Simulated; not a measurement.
Someone proposes this structure and relaxes it. AlHF, start shape: linear.

```xyz
3

Al     0.0000     0.0000     0.0846
H      0.0000     0.0000     1.5679
F      0.0000     0.0000    -1.6525
```
Charge 0, spin multiplicity 2.

Method: frozen-core CCSD(T)/def2-TZVP, unrestricted.

After 7 energy evaluations the energy has fallen by 0.320 eV and the intended bonds are there, in a shape that is linear. The end point (C∞v): saddle of order 2, 1014i, 1014i cm⁻¹. The lowest imaginary mode moves mainly H2. The symmetry of the start probably held the run here.
Pushed off the saddle, the structure relaxes by a further 1.14 eV and now the bonds are those of the previous point, in a shape that is bent, 116° (now against before: Al–H 1.60 against 1.73 Å; the bond angle differing by 64°). The end point (Cs): minimum.

Final distances Al1–H2 1.600 Å, Al1–F3 1.658 Å; angles at Al1 116°.

At the end point <S²> of the reference = 0.76. Bonds are judged by distance (1.2 times the sum of covalent radii, 1.32 for bridging hydrogen, 1.5 where pieces are held stiffly; atoms across a flat four-ring of two O, N, S or halogen bridges, and doubly bridged s-block atoms, are not joined).
